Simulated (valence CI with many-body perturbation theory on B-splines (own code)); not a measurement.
## Bk⁸²⁺: calculated level list

Calculated by relativistic CI+MBPT: five valence electrons over a frozen Dirac-Fock core [Ne], a basis of 9 s, 9 p, 8 d, 6 f, 3 g, 1 h functions for each j, with the one-electron correlation potential Σ1, the two-electron term Σ2, the three-electron term Σ3, Breit, model QED; selected CI, second order for the rest, scaled by the run's own slope (own B-spline code, finite nucleus).

No measured spectrum was set against this ion. As an estimate, large intervals hold to a few tenths of a per cent, small ones and those within an open d or f shell to about a per cent. Among the levels kept, up to 1200 cm⁻¹ of a level comes from second order outside the variational space, and about a tenth of that is noise between levels of different J, which matters for small intervals.

Levels 1 to 34 of 34, with energies above the lowest level, (3s^2 3p1/2^2 3p3/2) J=3/2. "Leading %" is the weight of the configuration and term that name the level; weights of strongly mixed levels are sums over their largest components and can fall short, so below about 35 % the name and the second component can differ from the true leading terms, or belong to a minority configuration. In the jj column 3d3/2^4 stands for four electrons in 3d with j = 3/2. Lifetimes count E1, E2, E3, M1 and M2 decay at the calculated energies, and are blank where another channel may lead or the interval is too uncertain; long ones can be off by a factor of two.

```csv
No.,Configuration,Term,J,E (Ry),Leading %,g,Lifetime,Leading jj
1,3s²3p³,²P°,3/2,0.00,49,1.316,,3s^2 3p1/2^2 3p3/2 (100 %)
2,3s²3p²3d,²D,3/2,24.01,43,0.771,40.2 ps,3s^2 3p1/2^2 3d3/2 (100 %)
3,3s²3p²3d,²D,5/2,46.28,36,1.179,840 fs,3s^2 3p1/2^2 3d5/2 (100 %)
4,3s²3p³,⁴S°,3/2,98.54,55,1.445,46.4 ps,3s^2 3p1/2 3p3/2^2 (100 %)
5,3s²3p³,²D°,5/2,99.65,100,1.173,71.1 ps,3s^2 3p1/2 3p3/2^2 (100 %)
6,3s²3p³,²P°,1/2,101.30,99,0.629,77.1 ps,3s^2 3p1/2 3p3/2^2 (99 %)
7,3s3p⁴,⁴P,5/2,118.83,63,1.428,275 fs,3s 3p1/2^2 3p3/2^2 (93 %)
8,3s3p⁴,²P,3/2,121.13,24,1.097,228 fs,3s^2 3p1/2 3p3/2 3d3/2 (55 %)
9,3s3p⁴,²S,1/2,121.88,45,1.655,190 fs,3s 3p1/2^2 3p3/2^2 (68 %)
10,3s²3p²3d,⁴F,5/2,122.13,47,0.955,37.6 ps,3s^2 3p1/2 3p3/2 3d3/2 (98 %)
11,3s²3p²3d,⁴D,1/2,122.62,68,0.502,3.48 ps,3s^2 3p1/2 3p3/2 3d3/2 (88 %)
12,3s²3p²3d,⁴D,3/2,122.80,25,0.926,248 fs,3s^2 3p1/2 3p3/2 3d3/2 (80 %)
13,3s²3p²3d,²G,7/2,123.31,57,0.993,165 ps,3s^2 3p1/2 3p3/2 3d3/2 (100 %)
14,3s²3p²3d,²D,5/2,126.72,37,1.128,28.0 fs,3s^2 3p1/2 3p3/2 3d3/2 (95 %)
15,3s²3p²3d,²P,1/2,128.20,32,1.660,18.9 fs,3s^2 3p1/2 3p3/2 3d3/2 (80 %)
16,3s²3p²3d,²D,3/2,128.63,23,1.189,12.5 fs,3s^2 3p1/2 3p3/2 3d3/2 (65 %)
17,3s3p³3d,⁴D°,5/2,142.50,28,1.223,5.85 ps,3s 3p1/2^2 3p3/2 3d3/2 (97 %)
18,3s3p³3d,⁴D°,3/2,142.68,29,1.195,1.28 ps,3s 3p1/2^2 3p3/2 3d3/2 (97 %)
19,3s²3p²3d,⁴D,7/2,142.95,48,1.292,60.2 ps,3s^2 3p1/2 3p3/2 3d5/2 (100 %)
20,3s3p³3d,⁴P°,1/2,143.01,47,2.241,5.55 ps,3s 3p1/2^2 3p3/2 3d3/2 (99 %)
21,3s3p³3d,²F°,7/2,143.70,27,1.196,5.97 ps,3s 3p1/2^2 3p3/2 3d3/2 (98 %)
22,3s²3p²3d,²G,9/2,144.19,65,1.163,1.07 ns,3s^2 3p1/2 3p3/2 3d5/2 (100 %)
23,3s²3p²3d,²P,3/2,144.41,48,1.304,978 fs,3s^2 3p1/2 3p3/2 3d5/2 (99 %)
24,3s²3p²3d,²F,5/2,144.76,41,1.091,1.17 ps,3s^2 3p1/2 3p3/2 3d5/2 (100 %)
25,3s3p³3d,²D°,3/2,145.29,20,1.010,199 fs,3s 3p1/2^2 3p3/2 3d3/2 (80 %)
26,3s²3p3d²,⁴G°,5/2,145.70,28,0.807,247 fs,3s^2 3p1/2 3d3/2^2 (55 %)
27,3s²3p²3d,⁴P,5/2,146.39,40,1.284,390 fs,3s^2 3p1/2 3p3/2 3d5/2 (98 %)
28,3s3p³3d,⁴D°,1/2,146.70,37,0.538,83.0 fs,3s 3p1/2^2 3p3/2 3d3/2 (80 %)
29,3s²3p²3d,²F,7/2,146.78,69,1.124,482 fs,3s^2 3p1/2 3p3/2 3d5/2 (99 %)
30,3s²3p²3d,²D,3/2,147.72,59,0.928,672 fs,3s^2 3p1/2 3p3/2 3d5/2 (100 %)
31,3s²3p²3d,²P,1/2,148.00,54,1.215,513 fs,3s^2 3p1/2 3p3/2 3d5/2 (99 %)
32,3s²3p3d²,⁴G°,5/2,148.43,22,0.850,26.0 fs,3s 3p1/2^2 3p3/2 3d3/2 (57 %)
33,3s²3p3d²,²P°,1/2,152.61,40,0.627,19.7 fs,3s^2 3p1/2 3d3/2^2 (80 %)
34,3s²3p3d²,²D°,3/2,153.19,34,0.803,12.6 fs,3s^2 3p1/2 3d3/2^2 (78 %)
```

The ionisation energy to 3s²3p² ³P0 of the next ion comes out as 11548 eV (NIST: 11550 ± 170 eV (theoretical)). All 34 levels together are meant to be complete up to 153.92 Ry.

Cost: the calculation behind this took 29 s of wall time on one thread of Arm Neoverse V2. The host was shared with other jobs.
